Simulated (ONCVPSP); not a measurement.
Scattering properties, ONCV potential for At

At (Z = 85), optimised norm-conserving Vanderbilt (ONCV), made with ONCVPSP 4.0.1 (PBE, scalar-relativistic). Core [Xe] 4f14, reference 5d10 6s2 6p4.5 (charge +0.5). Waves: 6s: rc 1.75 bohr, ncon 3, nbas 8, qcut 3.1 1/bohr, 2 projectors, debl 1 Ha; 6p: rc 1.80 bohr, ncon 4, nbas 8, qcut 3.9 1/bohr, 1 projector; 5d: rc 1.45 bohr, ncon 4, nbas 8, qcut 9.7 1/bohr, 2 projectors, debl 0.3 Ha. Local part: polynomial inside 1.35 bohr (lpopt 1, dvloc0 0 Ha). Core correction: Teter function, fcfact 3.5, rcfact 1.1.

In the d channel the program set the typed energies aside and used -1.615, 0.250 Ha.

The phase is arctan(r·R′/R) of the radial function R(r), unwrapped; energies in Ha, scanned from -3 to 5 Ha. A pole is an energy at which the radial function vanishes at the test radius. The pseudo phase is shifted by a multiple of π to meet the all-electron one at the reference energy, and phase errors are pseudo minus all-electron; the curves can meet again beyond the range given. Levels narrower than the energy grid can be missing from the lists of poles. Where the grid stepped over a known ghost or core level, its pole and its step of π were put in at the level’s energy.

Question: For each channel, where are the poles, and over which energies does the pseudopotential scatter like the atom?

Answer:

| channel | radius (bohr) | reference energy (Ha) | poles, all-electron | poles, pseudo | unbroken range about the reference energy with phases within 0.05 rad | phase error 1 Ha above the reference energy (rad) |
| --- | --- | --- | --- | --- | --- | --- |
| s | 1.77 | -0.86 | 2.09 | -0.93, 2.09 | -0.9 to 4.8 | +0.000 |
| p | 1.83 | -0.38 | 3.48 | -0.46, 3.42 | -0.4 to 4.8 | +0.039 |
| d | 1.47 | -1.61 | -0.34 | -0.34 | the whole range | +0.000 |

Note: ghosts flagged at negative energy: s at -25.2 eV, p at -12.4 eV; no localised positive-energy state flagged. A true bound ghost makes a file unfit for plane-wave use.

Phases in the d channel:

| E (Ha) | all-electron | pseudo |
| --- | --- | --- |
| -2.98 | 0.501 | 0.501 |
| -2.54 | -0.165 | -0.165 |
| -2.10 | -0.854 | -0.854 |
| -1.66 | -1.210 | -1.210 |
| -1.22 | -1.390 | -1.390 |
| -0.78 | -1.497 | -1.497 |
| -0.34 | -1.571 | -1.571 |
| 0.10 | -1.629 | -1.629 |
| 0.54 | -1.679 | -1.679 |
| 0.98 | -1.728 | -1.728 |
| 1.42 | -1.779 | -1.779 |
| 1.86 | -1.837 | -1.837 |
| 2.30 | -1.910 | -1.910 |
| 2.74 | -2.009 | -2.009 |
| 3.18 | -2.156 | -2.156 |
| 3.62 | -2.397 | -2.399 |
| 4.06 | -2.807 | -2.812 |
| 4.50 | -3.366 | -3.373 |
| 4.94 | -3.828 | -3.834 |

Cost: the ONCVPSP run behind this took 3.4 s (wall time) on one thread (processor not recorded).
